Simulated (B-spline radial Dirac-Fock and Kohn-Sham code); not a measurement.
# Auger decay of the N7 hole in Rf³⁺

System: rutherfordium as Rf³⁺, [Rn] 5f14 7s1 (predicted ground configuration).

Method: independent-particle radiative and Coulomb Auger rates from relativistic LDA hole-state orbitals, with Dirac-Fock energies. Computed with a B-spline atomic structure program. Kinetic energies are configuration averages from the vacuum level; the two-hole energies are estimated from single-hole states.

| transition | kinetic energy (eV) | width (meV) | share (%) |
| --- | --- | --- | --- |
| N7-O2O5 | 6.84 | 4.14 | 0.4 |
| N7-O1O6 | 71.89 | 16.4 | 1.4 |
| N7-O1O7 | 75.01 | 90.1 | 7.6 |
| N7-O3O4 | 113.4 | 67.0 | 5.7 |
| N7-O3O5 | 133.7 | 124 | 10.5 |
| N7-O2O7 | 167.8 | 77.0 | 6.5 |
| N7-O3P1 | – | 3.71 | 0.3 |
| N7-O4O5 | 268.9 | 11.6 | 1.0 |
| N7-O5O5 | 287.9 | 7.17 | 0.6 |
| N7-O3O6 | 289.5 | 18.0 | 1.5 |
| N7-O3O7 | 293.0 | 135 | 11.5 |
| N7-O4O7 | 429.4 | 119 | 10.1 |
| N7-O5O6 | 445.0 | 9.60 | 0.8 |
| N7-O5O7 | 449.3 | 154 | 13.0 |
| N7-O7P1 | – | 14.8 | 1.3 |
| N7-O7P2 | 575.8 | 13.1 | 1.1 |
| N7-O7P3 | 599.6 | 19.3 | 1.6 |
| N7-O6O7 | 604.9 | 132 | 11.2 |
| N7-O7O7 | 608.2 | 136 | 11.6 |

A dash stands for an energy that rests on an unreliable hole state.

The listed channels hold 98 % of the non-radiative rate. Summed by principal shells, of 1.18 eV in all: NOO 93.8 %, NOP 6.0 %.
